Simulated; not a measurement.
Reactions of CH$_{7}$ClSSi$_{2}$ (`C[SiH2]S[SiH2]Cl`).

Program: an electronic-structure code. Geometries: PBE0-D4/def2-TZVP. ΔE: electronic, gas phase. CBS: MP2 limit from def2 TZ/QZ plus the TZ coupled-cluster correction, frozen cores. This one scheme is used for every species. For As, Mg outer-core shells are correlated without core-valence functions, which leaves a few kJ/mol of doubt a bond. Scalar relativity is left out up to krypton. Each species was taken in one conformer, which may not be the lowest.

**Question.** Order these by ΔE at CCSD(T)/CBS, lowest first. (Estimate.)
A. `C[SiH2]S[SiH2]Cl` + `B[SiH](C)S` → `C[SiH](S)[SiH2]Cl` + `BS[SiH2]C`
B. `C[SiH2]S[SiH2]Cl` + `[CH3][Mg][N](C)C` → `C[SiH2]S[SiH](C)Cl` + `C[N](C)[MgH]`
C. `C[SiH2]S[SiH2]Cl` + `BN[SiH3]` → `BN([SiH3])[SiH2]C` + `S[SiH2]Cl`
D. `C[SiH2]S[SiH2]Cl` + `NB(N)O` → `COB(N)N` + `[SiH3]S[SiH2]Cl`
E. `C[SiH2]S[SiH2]Cl` + `N[SiH](O)O` → `C[SiH2]N[SiH](O)O` + `S[SiH2]Cl`
F. `C[SiH2]S[SiH2]Cl` + `[AsH3]` → `C[SiH2][AsH2]` + `S[SiH2]Cl`
G. `C[SiH2]S[SiH2]Cl` + `CB(O)O` → `COB(C)O` + `[SiH3]S[SiH2]Cl`

**Answer.** A (-53.8 kJ/mol), B (-24.4 kJ/mol), E (+7.5 kJ/mol), C (+17.8 kJ/mol), F (+35.5 kJ/mol), G (+88.4 kJ/mol), D (+97.7 kJ/mol).

Largest T1 diagnostic: 0.013, for `BS[SiH2]C`.

Wall-clock times of runs on species here: PBE0-D4/def2-TZVP vibrational analysis (14 runs), 4.7 s to 5.8 min each. They ran on 2 to 4 threads of various AMD EPYC, Arm Neoverse and Intel Xeon processors (where recorded), plus one NVIDIA H100 GPU for one of the runs. Some shared hosts and GPUs; development build.
